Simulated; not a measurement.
Po IX, configuration [Xe] 4f14 5d8.

Method: non-relativistic Kohn-Sham, PBE, spin-polarised, spherical densities, point nucleus; open shells are filled with parallel spins first (spin-orbit coupling, left out, can overturn this in heavy ions); relativity is left out, which matters for an element this heavy; computed with a radial shooting solver on a logarithmic mesh with Libxc functionals.

Energy parts (eV):
total: -562291.99
kinetic: 562171.53
electron-nucleus: -1328749.79
Hartree: 214441.20
exchange-correlation: -10154.93

Orbitals (lengths in bohr, moments of r in powers of bohr; r(90%) holds 90 % of the orbital's charge):
1s up: occ. 1; eigenvalue (eV) -83189.30; r(90%) 0.0320
1s down: occ. 1; eigenvalue (eV) -83189.30; r(90%) 0.0320
2s up: occ. 1; eigenvalue (eV) -14195.75; r(90%) 0.116
2s down: occ. 1; eigenvalue (eV) -14195.43; r(90%) 0.116
2p up: occ. 3; eigenvalue (eV) -13688.27; r(90%) 0.103
2p down: occ. 3; eigenvalue (eV) -13688.03; r(90%) 0.103
3s up: occ. 1; eigenvalue (eV) -3509.045; r(90%) 0.277
3s down: occ. 1; eigenvalue (eV) -3508.908; r(90%) 0.277
3p up: occ. 3; eigenvalue (eV) -3266.216; r(90%) 0.269
3p down: occ. 3; eigenvalue (eV) -3266.080; r(90%) 0.269
3d up: occ. 5; eigenvalue (eV) -2813.009; r(90%) 0.242
3d down: occ. 5; eigenvalue (eV) -2812.792; r(90%) 0.242
4s up: occ. 1; eigenvalue (eV) -885.8044; r(90%) 0.589
4s down: occ. 1; eigenvalue (eV) -885.5767; r(90%) 0.589
4p up: occ. 3; eigenvalue (eV) -778.0242; r(90%) 0.598
4p down: occ. 3; eigenvalue (eV) -777.7765; r(90%) 0.598
4d up: occ. 5; eigenvalue (eV) -578.6028; r(90%) 0.618
4d down: occ. 5; eigenvalue (eV) -578.2990; r(90%) 0.617
4f up: occ. 7; eigenvalue (eV) -306.8383; r(90%) 0.658
4f down: occ. 7; eigenvalue (eV) -306.4854; r(90%) 0.657
5s up: occ. 1; eigenvalue (eV) -244.8183; r(90%) 1.26
5s down: occ. 1; eigenvalue (eV) -243.0536; r(90%) 1.26
5p up: occ. 3; eigenvalue (eV) -206.6622; r(90%) 1.34
5p down: occ. 3; eigenvalue (eV) -204.8424; r(90%) 1.34
5d up: occ. 5; eigenvalue (eV) -142.0792; r(90%) 1.57
5d down: occ. 3; eigenvalue (eV) -140.2405; r(90%) 1.57
6s up: occ. 0; eigenvalue (eV) -98.2614; r(90%) 2.53
6s down: occ. 0; eigenvalue (eV) -97.3816; r(90%) 2.54
6p up: occ. 0; eigenvalue (eV) -85.7373; r(90%) 2.73
6p down: occ. 0; eigenvalue (eV) -84.9768; r(90%) 2.75

The highest occupied level is 5d down at -140.24 eV. Spin moment in Bohr magnetons: 2. The density falls to 0.001 e/bohr^3 at r = 2.50 bohr. The spin density at the nucleus is -1.643 e/bohr^3 (1s -0.055, 2s -0.288, 3s -0.254, 4s 0.288, 5s -1.335). For comparison, the ionisation energy in NIST's Atomic Spectra Database is 146 eV (theoretical). In exact Kohn-Sham theory the highest level is minus the ionisation energy; the functional's error, spin-orbit coupling or QED terms that a run lacks, the filling of open shells and the uncertainty of a tabulated value can all part the two. The electron density at the nucleus is 4.263e+05 e/bohr^3.

The run behind this needed 4.8 s on one thread (processor not recorded).
